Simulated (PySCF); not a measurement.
# Ionisation energy of U⁶⁰⁺ by level of theory

U⁶⁰⁺ [Ar] 3d10 4s2 4p2 [4p1/2^2, M_J = 0] → U⁶¹⁺ [Ar] 3d10 4s2 4p1 [4p1/2^1, M_J = 1/2], as a difference of total energies. Computed with PySCF 2.14 in an uncontracted even-tempered set (16 s from 11 bohr⁻², ratio 2.8; 14 p from 14 bohr⁻², ratio 2.8; 8 d from 24 bohr⁻², ratio 2.8; 4 f from 57 bohr⁻², ratio 3), with the two-component X2C-1e Hamiltonian. Correlated levels: [Ne] frozen; the 78 highest virtual spinors dropped. "Screened" scales the spin-orbit matrix elements by Boettger's factors to mimic the two-electron term; Breit and QED terms are absent.

```json
{"method": "GHF (spin-free)", "ionisation energy (eV)": "3987.8"}
{"method": "GMP2 (spin-free)", "ionisation energy (eV)": "3988.9"}
{"method": "GHF (screened spin-orbit)", "ionisation energy (eV)": "4203.8"}
{"method": "GMP2 (screened spin-orbit)", "ionisation energy (eV)": "4205.4"}
```

Breit and QED terms and the two-electron picture change are absent.

The spin-free rows relax to the high-spin LS determinant and lack the spin-orbit shift.

The labels give the starting determinants; with spin-orbit coupling the two ends relaxed to ⟨J²⟩ = 0.00, ⟨L²⟩ = 1.44, ⟨S²⟩ = 1.44 and ⟨J²⟩ = 0.75, ⟨L²⟩ = 2.14, ⟨S²⟩ = 0.89.

For comparison: 4214 ± 10 eV (theoretical estimate listed by NIST; NIST Atomic Spectra Database, ionization energies).
